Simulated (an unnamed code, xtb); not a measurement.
Zero-point energy: GFN2-xTB against B3LYP (VWN5) for 8 period-3 main-group species (kcal/mol; each level at its own relaxed geometries; xtb for GFN2-xTB; the unnamed code for the rest; where no basis is named, def2-TZVP; DFT functionals carry a dispersion term only where D3 is named).

| species | quantity | GFN2-xTB |
|---|---|---|
| neopentasilane (SMILES [SiH3][Si]([SiH3])([SiH3])[SiH3]), singlet | harmonic zero-point energy | 59.92 |
| Si(OH)4 (SMILES O[Si](O)(O)O), singlet | harmonic zero-point energy | 34.80 |
| Al(Me)3 (SMILES [CH3][Al]([CH3])[CH3]), singlet | harmonic zero-point energy | 63.84 |
| Si(Me)4 (SMILES C[Si](C)(C)C), singlet | harmonic zero-point energy | 92.39 |
| Al2(mu-H)2Cl4, singlet | harmonic zero-point energy | 12.26 |
| disilylmethane (SMILES [SiH3]C[SiH3]), singlet | harmonic zero-point energy | 46.41 |
| SiFCl3, singlet | harmonic zero-point energy | 4.58 |
| AlF2Cl, singlet | harmonic zero-point energy | 3.90 |

Question: Predict the sign and size of the difference between GFN2-xTB and B3LYP (VWN5) for these rows.

Answer: Over these rows GFN2-xTB lies above B3LYP (VWN5) in 1 and below it in 7. Mean signed difference -1.51 kcal/mol (median -1.46), mean absolute 1.60 kcal/mol. Range: -3.48 (neopentasilane (SMILES [SiH3][Si]([SiH3])([SiH3])[SiH3]), singlet) to +0.35 (Si(Me)4 (SMILES C[Si](C)(C)C), singlet); the mean absolute value is 3.9 % of the mean B3LYP (VWN5) value.

```
species                                                                              quantity  GFN2-xTB    PBE  B3LYP (VWN5)  GFN2-xTB − B3LYP (VWN5)
-----------------------------------------------------------------  --------------------------  --------  -----  ------------  -----------------------
neopentasilane (SMILES [SiH3][Si]([SiH3])([SiH3])[SiH3]), singlet  harmonic zero-point energy     59.92  61.23         63.40                    -3.48
Al2(mu-H)2Cl4, singlet                                             harmonic zero-point energy     12.26  14.54         15.03                    -2.78
Al(Me)3 (SMILES [CH3][Al]([CH3])[CH3]), singlet                    harmonic zero-point energy     63.84  64.51         66.05                    -2.21
disilylmethane (SMILES [SiH3]C[SiH3]), singlet                     harmonic zero-point energy     46.41  46.54         48.02                    -1.62
Si(OH)4 (SMILES O[Si](O)(O)O), singlet                             harmonic zero-point energy     34.80  35.19         36.09                    -1.29
SiFCl3, singlet                                                    harmonic zero-point energy      4.58   5.18          5.31                    -0.73
AlF2Cl, singlet                                                    harmonic zero-point energy      3.90   4.08          4.21                    -0.31
Si(Me)4 (SMILES C[Si](C)(C)C), singlet                             harmonic zero-point energy     92.39  89.79         92.04                    +0.35
```

B3LYP (VWN5) is itself an approximate functional, so these are differences between two approximations. How the rows were picked: each rests on the lowest structure that B3LYP (VWN5) found for a species, here main-group singlets alone, and only if it has the bonds drawn (isomer and cluster sets apart). 16 such values of this class stand on points that pass the checks (modes over 15 cm⁻¹, clear bonding, no singlet with degenerate open orbitals and, where defined, T1 under 0.022 for singlets or 0.03 for open shells and <S²> within 0.1 of the pure value); species with a large T1 in CCSD(T) are not taken. For 11 of them GFN2-xTB reaches like points (same bonds, angles within 12°, torsions within 30°, angle sums at three-coordinate atoms within 8°) that pass too; the other 5 are left out, so the spread may be understated. These 8, one a species, are a random draw from those not tabulated elsewhere. Differences are taken before rounding.
